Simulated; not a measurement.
Results of a calculation; reference values are marked as such.
All-electron atom: neutral flerovium in [Rn] 5f14 6d10 7s2 7p2 (a chosen configuration; the ground configuration is not known). Code: a radial shooting solver on a logarithmic mesh with Libxc functionals. Model: scalar-relativistic Kohn-Sham, PBE, spin-polarised, spherical densities, point nucleus; open shells are filled with parallel spins first (spin-orbit coupling, left out, can overturn this in heavy ions); hard spherical wall at 5 bohr.

Normalised radial functions P(r) = r R(r), r in bohr:

```
   r/bohr * 6p down (the largest magnitude, 1.11, reaches the edge; | marks zero)
0.0006902                             *
0.0009279                             *
 0.001248                             *
 0.001677                             *
 0.002255                             |*
 0.003032                             |*
 0.004076                             |*
  0.00548                             | *
 0.007368                             |  *
 0.009907                             |   *
  0.01332                             |    *
  0.01791                             |     *
  0.02408                             |     *
  0.03237                             |   *
  0.04352                             *
  0.05851                        *    |
  0.07866                     *       |
   0.1058                        *    |
   0.1422                             |   *
   0.1912                             |          *
   0.2591                             |   *
   0.3483                 *           |
   0.4683               *             |
   0.6297                             |    *
   0.8466                             |                       *
    1.138                             |                          *
     1.53                             |               *
    2.057                             |     *
    2.766                             |*
    3.719                             *
        5                             *
```

6p down: eigenvalue -74.064 eV, 4 radial nodes at r = 0.0442, 0.125, 0.279, 0.595 bohr, <r> = 1.11 bohr, 90 % of the charge inside 1.57 bohr.

The run behind this took 0.42 s on one thread (processor not recorded).
